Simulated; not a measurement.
Coupled-cluster diagnostics for trans-Zr(py)2Cl4 (C10H10Cl4N2Zr).

Geometry of the singlet (PBE-D4/def2-SVP):

```xyz
27

C    -2.337    1.096    1.984
C    -3.188    1.975    2.662
C    -3.071    3.352    2.423
C    -2.105    3.800    1.512
C    -1.290    2.860    0.873
C     2.559   -1.940   -0.534
C     3.419   -2.849   -1.159
C     3.073   -3.352   -2.421
C     1.875   -2.927   -3.012
C     1.067   -2.017   -2.325
Cl   -0.968   -2.004    0.975
Cl    1.285    1.656   -1.231
Cl    1.416    0.302    1.950
Cl   -1.737    0.049   -1.702
N    -1.406    1.533    1.106
N     1.405   -1.533   -1.108
Zr   -0.001    0.000   -0.002
H    -2.386    0.006    2.133
H    -3.930    1.576    3.368
H    -3.727    4.068    2.942
H    -1.976    4.869    1.292
H    -0.514    3.156    0.149
H     2.782   -1.513    0.457
H     4.348   -3.152   -0.655
H     3.730   -4.068   -2.938
H     1.562   -3.293   -4.000
H     0.115   -1.651   -2.742
```

In the def2 sets Zr takes a core potential; there is no spin–orbit coupling. Correlated methods freeze 32 core orbitals; core or outer-core shells of Zr are correlated, in sets that lack core-valence functions. Another isomer (singlet) lies 0.14 eV lower at PBE0-D4/def2-TZVP; other spin states weren't run for this one.

(1) Estimate the CCSD(T) correlation energy, the shares of MP2 and (T), T1 and the reference's ⟨S²⟩ for: charge 0, singlet, own geometry in def2-SVP; and the rough time on 2 threads of AMD EPYC 7R13 on a shared host and a share (18 GiB) of an NVIDIA H100 80GB HBM3.

Answers

(1) 
```csv
state,basis,correlation (eV),MP2 share (%),(T) share (%),T1,⟨S²⟩ (pure),wall time,remarks
"charge 0, singlet, own geometry",def2-SVP,-71.129,92.3,4.0,0.016,0.00 (0.00),35 s,restricted SCF unstable
```
Customary marks for T1 are 0.02 (closed shells), 0.045 (open shells) and about 0.05 (3d metals). T1 stays under 0.02 throughout.
